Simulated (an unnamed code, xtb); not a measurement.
GFN2-xTB against PBE0-D3(BJ) for [InHCl3]−, multiplicity 1. Each level is taken at its own relaxed geometries (xtb for GFN2-xTB; the unnamed code for the rest; where no basis is named, def2-TZVPD with def2 ECPs; DFT functionals carry a dispersion term only where D3 is named).

The structure compared is the lowest at PBE0-D3(BJ) among those that both levels reach and that pass the checks made (modes over 15 cm⁻¹, clear bonding, no singlet with degenerate open orbitals and, where defined, T1 under 0.022 for singlets or 0.03 for open shells and <S²> within 0.1 of the pure value). Its geometry at PBE0-D3(BJ):

```xyz
5

In     0.0000     0.0000     0.2077
H      0.0000     0.0000     1.9355
Cl     2.2240     0.0000    -0.7144
Cl    -1.1120     1.9260    -0.7144
Cl    -1.1120    -1.9260    -0.7144
```
Charge -1, spin multiplicity 1.

| quantity | GFN2-xTB | PBE0-D3(BJ) | GFN2-xTB − PBE0-D3(BJ) |
|---|---|---|---|
| C2v saddle (square planar, trans Cl/Cl, Cl/H; mode on H atoms) above the C3v minimum (kcal/mol) | 22.9 | 27.8 | -4.8 |
| mean Cl–In bond (Å) | 2.350 | 2.408 | -0.058 |
| mean In–H bond (Å) | 1.699 | 1.728 | -0.029 |
| highest mode (cm⁻¹) | 1525 | 1786 | -261 |
| harmonic zero-point energy (kcal/mol) | 5.04 | 5.67 | -0.63 |

Energy differences are electronic, without zero-point terms. The ab initio and DFT runs are restricted. Only some starts were tried; other isomers or loose complexes may lie lower. Modes are matched by rank, not by symmetry. 

PBE0-D3(BJ) is itself an approximate functional, so these are differences between two approximations. Differences are taken before rounding.
Bonds are judged by distance (1.2 times the sum of covalent radii, 1.32 for bridging hydrogen, 1.5 where pieces are held stiffly; atoms across a flat four-ring of two O, N, S or halogen bridges, and doubly bridged s-block atoms, are not joined).
